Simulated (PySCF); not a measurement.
**How methods differ on the ionisation energy of At**

At [Xe] 4f14 5d10 6s2 6p5 (2P) → At⁺ [Xe] 4f14 5d10 6s2 6p4 (3P), as a difference of total energies. Calculation: PySCF 2.14, in aug-cc-pV5Z-PP with ECP60MDF; scalar relativity through the core potential. Correlated levels: valence: 5s2 5p6 5d10 frozen. The calculations carry no spin-orbit coupling.

```
           method  ionisation energy (eV)
              UHF                   8.972
              LDA                  10.258
              PBE                   9.949
             PBE0                   9.960
           r2SCAN                   9.922
    MP2 (valence)                   9.836
SCS-MP2 (valence)                   9.866
```

Q: How much does correlation contribute at MP2 (valence)?

A: 9.836 − (8.972) = 0.864 eV, measured against UHF.

Spin-orbit coupling is strong in these open shells (close to jj coupling). The scalar numbers leave it out and a first-order estimate fails, so it can dominate the gap to the real levels.

For comparison: 9.318 eV (measured; NIST Atomic Spectra Database, ionization energies).
